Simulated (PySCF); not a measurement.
Species: C4H7Al.
SMILES: `C=C1C[C@@H]1[AlH2]`

Jobs on this species (12 atoms, 44 electrons) with PySCF (density fitting). Hardware of each: one thread of an Arm Neoverse V1, shared host. Other jobs ran on the host; a repeat could differ by tens of per cent or more. Peak memory is the resident size of the whole Python process, interpreter and libraries included.

```csv
level and settings,work,basis functions,SCF cycles,wall time,peak memory
"delta-SCF UKS SCAN, pcX-2 on the ionised atom, pcseg-1 elsewhere, spin-free X2C","ΔSCF core ionisation, 6 holes",151,?,?,?
"delta-SCF UKS PBE0, pcX-2 on the ionised atom, pcseg-1 elsewhere, spin-free X2C","ΔSCF core ionisation, 6 holes",151,?,?,?
"delta-SCF UKS SCAN, pcX-2 on the ionised atom, pcseg-1 elsewhere, non-relativistic","ΔSCF core ionisation, 6 holes",151,104,37 s,0.54 GiB
"PBE0-D3(BJ)/def2-SVP, grid level 1",geometry optimisation from a GFN2-xTB start shaken at random,109,71,43 s,0.44 GiB
"delta-SCF UKS SCAN, def2-TZVP on the ionised atom, pcseg-1 elsewhere, spin-free X2C","ΔSCF core ionisation, 6 holes",128,105,35 s,0.54 GiB
"delta-SCF UKS HF, pcX-2 on the ionised atom, pcseg-1 elsewhere, spin-free X2C","ΔSCF core ionisation, 6 holes",151,96,21 s,0.54 GiB
"delta-SCF UKS SCAN, pcX-1 on the ionised atom, pcseg-1 elsewhere, spin-free X2C","ΔSCF core ionisation, 6 holes",131,105,30 s,0.54 GiB
"delta-SCF UKS B3LYP, pcX-2 on the ionised atom, pcseg-1 elsewhere, spin-free X2C","ΔSCF core ionisation, 6 holes",151,89,36 s,0.60 GiB
"delta-SCF UKS PBE, pcX-2 on the ionised atom, pcseg-1 elsewhere, spin-free X2C","ΔSCF core ionisation, 6 holes",151,94,20 s,0.54 GiB
```

**Question.** Fill in the missing figures.

**Answer.** 
- delta-SCF UKS SCAN, pcX-2 on the ionised atom, pcseg-1 elsewhere, spin-free X2C; ΔSCF core ionisation, 6 holes: 34 s, 0.59 GiB, 104 SCF cycles
- delta-SCF UKS PBE0, pcX-2 on the ionised atom, pcseg-1 elsewhere, spin-free X2C; ΔSCF core ionisation, 6 holes: 34 s, 0.61 GiB, 88 SCF cycles

**Question.** What do all jobs in the table cost together?

**Answer.** About 4.8 min; the longest takes about 15 % of that, and about 2.1 times as long as the shortest.
